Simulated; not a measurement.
A set of 12 reactions (redistribution), with CCSD(T)/CBS values in kJ/mol:

```
                                                                                         reaction      ΔE
                              `S[SiH2][TeH]` + `FB(Cl)C[SiH3]` → `[SiH3]C[SiH2][TeH]` + `FB(S)Cl`     8.0
                                              `CO[Si](O)(O)O` + `FBBr` → `O[Si](O)(O)F` + `COBBr`   -53.3
              `C[SiH2][AlH][F]` + `[SiH3][O][Mg][SH]` → `C[SiH2][Al]([F])[SiH3]` + `[OH][Mg][SH]`   114.7
                  `[NH]=[Mo](=[NH])([NH2])[F]` + `ClBBr` → `[NH]=[Mo](=[NH])([NH2])[Cl]` + `FBBr`   -74.6
`CC1=CC(C)=[O+][Zn-]([Cl])[O]1` + `CCOB(Cl)Cl` → `CC[O][Zn][Cl]` + `CC1=CC(C)=[O+][B-](Cl)(Cl)O1`    83.2
                            `F[SiH2]C1C[SiH2]1` + `CO[SiH2]F` → `F[SiH2]O[SiH2]F` + `CC1C[SiH2]1`  -160.3
                                  `C[Se][AlH][BH]S` + `C[SiH2]O` → `C[SiH2]BS` + `C[Se][AlH][OH]`   -49.8
                                          `CO[SiH](F)[Se]C` + `BC#N` → `B[Se]C` + `CO[SiH](F)C#N`   -32.8
    `[OH][Hf]([OH])([OH])[F]` + `[CH3][GeH2][Cl]` → `[CH3][Hf]([OH])([OH])[OH]` + `[F][GeH2][Cl]`   153.7
                 `F[CH]([AlH2])[SiH3]` + `N[AsH][SiH3]` → `F[CH]([AlH2])[SiH2][SiH3]` + `N[AsH2]`    22.9
                                          `B/C=C/O` + `F[SiH2]C1CO1` → `O/C=C/BF` + `[SiH3]C1CO1`    -5.2
                      `F[SiH2]C1C[SiH2]1` + `BN(C)[SiH2]F` → `CN([SiH2]F)[SiH2]F` + `BC1C[SiH2]1`    22.6
```

Isolated molecules relaxed with PBE0-D4/def2-TZVP; ΔE leaves out vibrations. CBS: MP2 limit from def2 TZ/QZ plus the TZ coupled-cluster correction, frozen cores. This one scheme is used for every species. Double bonds are as drawn, so ΔE can hold a change between cis and trans. Functionals use def2-TZVPP. B3LYP here is the variant with VWN-RPA as its local correlation; programs differ in this. Elements past krypton have def2 core potentials. For As, Br, Ge, Hf, Mg, Mo, Se, Te outer-core shells are correlated without core-valence functions, which leaves a few kJ/mol of doubt a bond. Scalar relativity is left out up to krypton. Each species was taken in one conformer, which may not be the lowest.

Q: Give the mean, mean absolute and largest difference (level minus CCSD(T)/CBS, kJ/mol) for: PBE-D4, r2SCAN-D4, PBE0-D4, ωB97X-V, B2PLYP, r2SCAN, B3LYP, SCS-MP2/def2-TZVPP, CCSD(T)/def2-TZVPP, HF/def2-QZVPP, MP2/def2-QZVPP, HF/CBS(def2), MP2/CBS(def2), CCSD/CBS(def2). (Best estimate.)

A: Computed: 
```tsv
level	mean	mean absolute	largest
PBE-D4	-2.7	9.0	-29.5
r2SCAN-D4	-0.5	4.0	10.5
PBE0-D4	-1.5	6.1	-20.5
ωB97X-V	1.3	4.2	12.3
B2PLYP	0.4	1.5	3.1
r2SCAN	-0.4	3.8	11.1
B3LYP	1.2	3.2	8.0
SCS-MP2/def2-TZVPP	-0.1	3.3	11.9
CCSD(T)/def2-TZVPP	-1.0	1.6	-5.1
HF/def2-QZVPP	7.0	10.2	28.8
MP2/def2-QZVPP	-1.5	4.6	-14.5
HF/CBS(def2)	7.0	10.3	29.2
MP2/CBS(def2)	-1.1	4.8	-14.2
CCSD/CBS(def2)	1.1	1.6	3.2
```

The largest T1 diagnostic in the set is 0.022, for `[NH]=[Mo](=[NH])([NH2])[F]` (customary mark 0.02).

CCSD(T)/CBS is a level of theory with its own doubt, and the functionals carry their triple-zeta basis error, so these figures describe this set and don't rank the functionals.

Wall times of runs on species here (4 to 17 atoms): PBE-D4/def2-TZVPP single point (46 runs), 0.75 to 14 s each on 2 to 5 threads, plus one NVIDIA H100 GPU for 4 of the runs; r2SCAN-D4/def2-TZVPP single point (46 runs), 1.5 to 38 s each on 2 to 5 threads, plus one NVIDIA H100 GPU for 4 of the runs; wB97X-V/def2-TZVPP single point (46 runs), 2.3 to 55 s each on 2 to 5 threads, plus one NVIDIA H100 GPU for 4 of the runs; MP2/def2-QZVPP single point (39 runs), 3.8 to 66 s each on 2 to 5 threads, plus one NVIDIA H100 GPU for 4 of the runs; PBE0-D4/def2-TZVP relaxation (46 runs), 5.5 s to 2.2 min each on 2 to 5 threads, plus one NVIDIA H100 GPU for 5 of the runs; PBE0-D4/def2-TZVP vibrational analysis (32 runs), 11 s to 3.8 min each on 2 to 4 threads, plus one NVIDIA H100 GPU for one of the runs. They ran on various AMD EPYC, Arm Neoverse and Intel Xeon processors (where recorded). Some hosts and some GPUs were shared with other jobs. The program was a development build.
